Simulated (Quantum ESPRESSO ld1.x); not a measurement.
One sound ld1.x (Quantum ESPRESSO 7.5) input for the tellurium ion Te+ gives E = -6788.4845 hartree in 35 iterations:

```
 &input
    zed=52.0,
    iswitch=1,
    rel=1,
    dft='PW',
    config='[Kr] 4d10 5s2 5p3',
    prefix='ld1',
    max_out_wfc=37,
    file_charge='ld1.rho',
 /
```

Changed or added lines, one case at a time, and what came of them:

- config='[Kr] 4d10 5s2 5p3 5g1': refused. The program stops in el_config with "l not found:G": the config string knows s, p, d and f alone.
- xmin=-14.0: usable despite the warning. The mesh starts very near the nucleus, where rounding noise keeps the residual above the threshold; the energy differs from the sound run by -2.1e-05 hartree.
- rel=3: refused. The program stops in ld1_readin with "wrong rel": rel takes 0, 1 or 2.
- tr2=1e-3: inaccurate. The cycle stops early, after 7 iterations, and the energy is off by +0.1184 hartree against the sound run.
- dft='B3LYP': silently wrong. The run ends normally but computes no exact exchange: ld1.x 7.5 accepts the name and uses a semilocal functional in its place (index line 7 12 9 7 0 0 0). The numbers are not those of the hybrid.
- noscf=.true.: ran as typed. With noscf the program prints the levels of a bare nucleus, with no screening and no total energy; they are not those of the atom.
- config='[Kr] 4d10 5s2 5p3 6p2': not converged. The string holds 53 electrons for Z = 52, so the species has charge -1 and is not the one meant. The extra electrons are not bound, and the cycle does not converge.
